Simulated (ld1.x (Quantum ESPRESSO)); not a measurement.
Scattering properties, ultrasoft potential for Be (Z = 4)

- Element: beryllium (Be)
- Generator: ld1.x (Quantum ESPRESSO) 7.5
- Type: ultrasoft
- Functional: PBE
- Relativity: non-relativistic
- Frozen core: none
- Valence charge: 4
- Reference configuration: 1s2 2s1.75 2p0.25
- Partial waves: 1s (bound): rcut 0.65, rcutus 0.80 bohr; 2s (bound): rcut 0.65, rcutus 0.80 bohr; 2p (bound): rcut 2.85, rcutus 3.60 bohr; 2p channel at 0.2 Ry: rcut 2.85, rcutus 3.60 bohr
- Local potential: all-electron potential smoothed inside 2.38 bohr (lloc = -1)
- Core correction: none
- Augmentation charge: PSQ, radius 0.50 bohr

The phase is arctan(r·u′/u) with u = r·R(r), unwrapped; energies in Ry, scanned from -10 to 5 Ry. A pole is an energy at which the radial function vanishes at the test radius. The pseudo phase is shifted by a multiple of π to meet the all-electron one at the reference energy, and phase errors are pseudo minus all-electron; the curves can meet again beyond the range given. Levels narrower than the energy grid can be missing from the lists of poles.

Problem. For each channel, where are the poles, and over which energies does the pseudopotential scatter like the atom?

Solution.

| channel | radius (bohr) | reference energy (Ry) | poles, all-electron | poles, pseudo | unbroken range about the reference energy with phases within 0.05 rad | phase error 1 Ry above the reference energy (rad) |
| --- | --- | --- | --- | --- | --- | --- |
| s | 3.89 | -0.42 | -0.21, 2.31 | -0.21, 2.33 | below 3.8 | +0.002 |
| p | 3.89 | -0.16 | 0.11, 2.22 | 0.11, 2.25 | below 3.3 | +0.002 |

Phases in the s channel:

```tsv
E (Ry)	all-electron	pseudo
-10.00	1.488	1.488
-9.52	1.486	1.486
-9.04	1.484	1.484
-8.56	1.481	1.481
-8.08	1.479	1.479
-7.60	1.476	1.476
-7.12	1.472	1.472
-6.64	1.469	1.469
-6.16	1.464	1.464
-5.68	1.460	1.460
-5.20	1.454	1.454
-4.72	1.448	1.448
-4.24	1.441	1.441
-3.76	1.432	1.432
-3.28	1.421	1.421
-2.80	1.407	1.407
-2.32	1.388	1.388
-1.84	1.359	1.359
-1.36	1.308	1.308
-0.88	1.163	1.163
-0.40	-1.186	-1.186
0.08	-1.760	-1.760
0.56	-2.098	-2.096
1.04	-3.843	-3.833
1.52	-4.511	-4.508
2.00	-4.658	-4.656
2.48	-4.737	-4.734
2.96	-4.807	-4.803
3.44	-4.915	-4.904
3.92	-5.298	-5.220
4.40	-7.290	-7.163
4.88	-7.669	-7.646
```

Run time: the run behind this took 1.6 s on one thread (processor not recorded).
